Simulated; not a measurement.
The gradient vanishes at this geometry of [GeH3O3]+ (point group Cs).

```xyz
7

O     -1.1491    -1.0613    -0.3388
Ge    -0.3241     0.0536     0.8658
O      0.0869     1.5230     0.0365
O      0.9547    -1.2003     0.4576
H     -1.1391    -0.7551    -1.2668
H     -0.0243     2.3760     0.4776
H      1.5949    -0.9360    -0.2318
```
Charge +1, spin multiplicity 3.

A frequency calculation with PBE0/def2-TZVP, unrestricted as run follows. What does it show?

Minimum. Harmonic wavenumbers (cm⁻¹): 131, 201, 238, 274, 391, 431, 551, 646, 741, 795, 817, 864 (the lowest ones). At this level the state lies 69.9 kcal/mol above the end found at multiplicity 1. At this point <S²> = 2.01.
